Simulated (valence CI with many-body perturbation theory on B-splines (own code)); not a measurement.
**Missing levels of Ac48+**

Calculated by configuration interaction combined with many-body perturbation theory (CI+MBPT): five valence electrons over a frozen Dirac-Fock core [Kr], radial functions for each j: 7 s, 7 p, 8 d, 6 f, 4 g, 1 h, with the one-electron correlation potential Σ1 (screened to all orders), the two-electron term Σ2, the three-electron term Σ3, Breit, model QED; selected single and double excitations, second order for the rest, scaled by the run's own slope (own B-spline code, finite nucleus).

No measured spectrum was set against this ion. As an estimate, large intervals hold to a few tenths of a per cent, small ones and those within an open d or f shell to about a per cent. Excitations out of the core, of the other parity, are not computed and may begin above about 174 eV (a cautious bound); beyond it only levels of the ground parity were kept, without lifetimes.

| Level | E (eV) |
| --- | --- |
| (4d3/2^4 4d5/2) J=5/2 | 0.000 |
| (4d3/2^3 4d5/2^2) J=5/2 [a] | ? |
| (4d3/2^3 4d5/2^2) J=7/2 [a] | 47.071 |
| (4d3/2^3 4d5/2^2) J=3/2 [a] | ? |
| (4d3/2^3 4d5/2^2) J=11/2 | 48.307 |
| (4d3/2^3 4d5/2^2) J=9/2 | 50.716 |
| (4d3/2^3 4d5/2^2) J=5/2 [b] | ? |
| (4d3/2^3 4d5/2^2) J=1/2 | 54.491 |
| (4d3/2^3 4d5/2^2) J=7/2 [b] | ? |
| (4d3/2^3 4d5/2^2) J=3/2 [b] | 63.565 |
| (4d3/2^2 4d5/2^3) J=5/2 [a] | 87.686 |
| (4d3/2^2 4d5/2^3) J=7/2 [a] | 92.260 |
| (4d3/2^2 4d5/2^3) J=11/2 | 93.002 |
| (4d3/2^2 4d5/2^3) J=9/2 [a] | 93.741 |
| (4d3/2^2 4d5/2^3) J=1/2 [a] | ? |
| (4d3/2^2 4d5/2^3) J=13/2 | ? |
| (4d3/2^2 4d5/2^3) J=3/2 [a] | 96.728 |
| (4d3/2^2 4d5/2^3) J=5/2 [b] | 97.133 |
| (4d3/2^2 4d5/2^3) J=9/2 [b] | 100.235 |
| (4d3/2^2 4d5/2^3) J=7/2 [b] | 101.240 |

Levels are named by their leading jj configuration (3d3/2^4 stands for four electrons in 3d with j = 3/2), which in mixed levels can hold well under half, so a name can repeat and another be missing. Letters in brackets count levels of one name in rising energy.

Problem. The levels stand in rising order. What does the calculation give for the missing energies?

Solution. (4d3/2^3 4d5/2^2) J=5/2 [a] 41.242; (4d3/2^3 4d5/2^2) J=3/2 [a] 47.903; (4d3/2^3 4d5/2^2) J=5/2 [b] 52.536; (4d3/2^3 4d5/2^2) J=7/2 [b] 54.588; (4d3/2^2 4d5/2^3) J=1/2 [a] 95.665; (4d3/2^2 4d5/2^3) J=13/2 96.018.

Run time: the calculation behind this took 7.6 min on one thread of Intel Xeon at 2.3 GHz. The host was shared, so the time is rough.
